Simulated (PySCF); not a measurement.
Spectrum to structure. Computed with TDDFT PBE0/def2-SVPD, vertical, gas phase, core orbitals frozen in the response (PySCF 2.14.0, density-fitted response routines). Geometries: GFN2-xTB, one conformer each.

| state | ν̃ (cm⁻¹) | f | main configurations (H = HOMO, L = LUMO) |
| --- | --- | --- | --- |
| S1 | 34010 | 0.0051 | H→L (88%) |
| S2 | 47530 | 0.0095 | H-2→L (65%), H-2→L+1 (19%) |
| S3 | 48590 | 0.087 | H-1→L (72%) |
| S4 | 50550 | 0.010 | H-1→L+2 (48%), H→L+2 (29%) |
| S5 | 52000 | 0.011 | H→L+1 (52%), H-2→L+2 (12%), H-1→L (9%) |
| S6 | 53380 | 0.067 | H→L+1 (29%), H-3→L (28%), H-1→L+1 (15%) |
| S7 | 54140 | 0.0063 | H-2→L+1 (37%), H→L+2 (18%), H-2→L (14%) |
| S8 | 55110 | 0.019 | H→L+2 (35%), H-1→L+2 (24%), H-2→L+1 (21%) |

Triplets computed (Tamm–Dancoff): 3.60, 4.89, 5.21 eV.

**Question.** Which candidate is it? All have the formula C5H7FOSi.
A. `FC1=C[C@@H](O[SiH3])C=C1`
B. `C#C[Si@@H](C)[C@@H](F)C=O`
C. `C=C1CC(=O)[Si@@H]1CF`

**Answer.** B. Its S1 lies at 4.22 eV; the nearest of the others has S1 at 4.56 eV. S1 is HOMO→LUMO (88%). Löwdin shares by element: HOMO oxygen 49%, carbon 27% or more, hydrogen 8% or more (atoms not listed hold the other 17%); LUMO carbon 44% or more, oxygen 29%, silicon 7% (atoms not listed hold the other 20%). At the same level the other candidates give, for their lowest levels:
- `C=C1CC(=O)[Si@@H]1CF`: 2.99 eV (f 0.002); 5.00 eV (f 0.037); 5.22 eV (f 0.005); 5.27 eV (f 0.002); 5.56 eV (f 0.046); T1 2.36 eV; HOMO -6.86, LUMO -2.03 eV
- `FC1=C[C@@H](O[SiH3])C=C1`: 4.56 eV (f 0.038); 5.67 eV (f 0.009); 6.20 eV (f 0.008); 6.24 eV (f 0.019); 6.59 eV (f 0.001); T1 2.80 eV; HOMO -6.78, LUMO -1.35 eV

Conformer computed: `[CH:1]#[C:2][Si@@H:3]([CH3:4])[C@@H:5]([F:6])[CH:7]=[O:8]`: C2–Si3–C5–F6 56°, Si3–C5–C7–O8 70°.

Run times: 3 timed runs behind this (TDDFT PBE0/def2-SVPD; inputs of 15 atoms) took 20 s to 2.2 min of wall time each, on one thread of various AMD EPYC, Arm Neoverse and Intel Xeon processors. The hosts were shared with other jobs, which can slow a run.
